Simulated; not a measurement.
`C[Se][GaH][F]` and `C[Se][Ga]([F])[F]` differ in one atom or group.

PBE0-D4/def2-TZVP geometries, multiplicity 1. Each molecule was computed in one conformer, which needn't be the lowest.

Scalar relativity is left out up to krypton.

| property | `C[Se][GaH][F]` |
| --- | --- |
| LUMO energy (ωB97M-V/def2-TZVPP) / eV | 0.54 |
| HOMO–LUMO gap (ωB97M-V/def2-TZVPP) / eV | 9.77 |
| HOMO–LUMO gap (B3LYP/def2-TZVPP) / eV | 5.49 |
| HOMO energy (B3LYP/def2-TZVPP) / eV | -6.89 |
| size of the dipole moment (B3LYP/def2-TZVPP) / D | 1.05 |
| HOMO–LUMO gap (PBE0/def2-TZVPP) / eV | 5.97 |

Question: What does the change do to each property? (Estimate.)

Answer: The calculation gave: 
```json
{"property": "LUMO energy (ωB97M-V/def2-TZVPP) / eV", "`C[Se][Ga]([F])[F]`": "0.33", "shift": "-0.21"}
{"property": "HOMO–LUMO gap (ωB97M-V/def2-TZVPP) / eV", "`C[Se][Ga]([F])[F]`": "10.03", "shift": "0.26"}
{"property": "HOMO–LUMO gap (B3LYP/def2-TZVPP) / eV", "`C[Se][Ga]([F])[F]`": "5.46", "shift": "-0.03"}
{"property": "HOMO energy (B3LYP/def2-TZVPP) / eV", "`C[Se][Ga]([F])[F]`": "-7.34", "shift": "-0.45"}
{"property": "size of the dipole moment (B3LYP/def2-TZVPP) / D", "`C[Se][Ga]([F])[F]`": "3.40", "shift": "2.35"}
{"property": "HOMO–LUMO gap (PBE0/def2-TZVPP) / eV", "`C[Se][Ga]([F])[F]`": "6.03", "shift": "0.06"}
```

With PBE0 the HOMO falls by 0.45 eV and the LUMO falls by 0.39 eV, so the gap widens by about 0.06 eV. PBE moves the HOMO by -0.39 eV and ωB97M-V by -0.48 eV. Dipoles are sizes alone; their direction can turn.

B3LYP here is the variant with VWN-RPA as its local correlation; programs differ in this.

Spin–orbit coupling is left out; it splits and shifts lone-pair levels of the heavy atoms by tenths of an eV.

Positive LUMOs are unbound, so they and the gaps depend on the basis.

Wall times of runs on species here (8 atoms): PBE0-D4/def2-TZVPP single point (2 runs), 3.6 to 4.6 s each; B97M-V/def2-TZVPP single point (2 runs), 9.5 to 13 s each; wB97M-V/def2-TZVPP single point (2 runs), 13 to 16 s each; PBE0-D4/def2-TZVP relaxation (2 runs), 43 s to 2 min each; PBE0-D4/def2-TZVP vibrational analysis (2 runs), 2.2 to 3 min each. They ran on 4 threads of Arm Neoverse V1 (where recorded). Some hosts were shared with other jobs. The program was a development build.
